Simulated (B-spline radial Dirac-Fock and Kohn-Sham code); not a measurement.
**X-ray form factors of americium in several charge states**

Level of theory: Dirac-Fock densities; a B-spline atomic structure program.

Configurations: Am⁹⁺ [Xe] 4f14 5d10 5f3 6s2 6p3; Am¹⁰⁺ [Xe] 4f14 5d10 5f3 6s2 6p2; Am¹²⁺ [Xe] 4f14 5d10 5f1 6s2 6p2; Am¹³⁺ [Xe] 4f14 5d10 6s2 6p2; Am¹⁵⁺ [Xe] 4f14 5d10 6s2; Am¹⁶⁺ [Xe] 4f14 5d10 6s1. The first column is f₀ of Am⁹⁺, the others are differences from it.

```
s (Å⁻¹)    Am⁹⁺  Δ Am¹⁰⁺  Δ Am¹²⁺  Δ Am¹³⁺  Δ Am¹⁵⁺  Δ Am¹⁶⁺
      0  86.000   -1.000   -3.000   -4.000   -6.000   -7.000
   0.05  85.441   -0.950   -2.887   -3.860   -5.781   -6.750
    0.1  83.824   -0.811   -2.572   -3.466   -5.165   -6.046
   0.15  81.319   -0.613   -2.114   -2.890   -4.262   -5.009
    0.2  78.165   -0.397   -1.593   -2.228   -3.221   -3.807
   0.25  74.622   -0.200   -1.085   -1.573   -2.193   -2.609
    0.3  70.925   -0.047   -0.649   -0.998   -1.295   -1.550
   0.35  67.258   +0.051   -0.313   -0.541   -0.596   -0.714
    0.4  63.744   +0.097   -0.084   -0.212   -0.114   -0.129
   0.45  60.449   +0.102   +0.054    0.000   +0.169   +0.223
    0.5  57.396   +0.081   +0.122   +0.122   +0.296   +0.385
    0.6  51.986   +0.017   +0.137   +0.193   +0.274   +0.359
    0.7  47.376   -0.028   +0.094   +0.160   +0.134   +0.166
    0.8  43.406   -0.038   +0.049   +0.100   +0.023   +0.005
    0.9  39.956   -0.027   +0.013   +0.040   -0.031   -0.074
      1  36.930   -0.010   -0.012   -0.009   -0.047   -0.089
    1.1  34.241   +0.004   -0.029   -0.044   -0.047   -0.073
    1.2  31.819   +0.011   -0.037   -0.063   -0.043   -0.050
    1.4  27.578   +0.010   -0.035   -0.061   -0.036   -0.019
    1.6  23.989   +0.002   -0.020   -0.035   -0.029   -0.013
```

Values without a named source are computed, but for edge energies of neutral atoms, which are taken from tables.
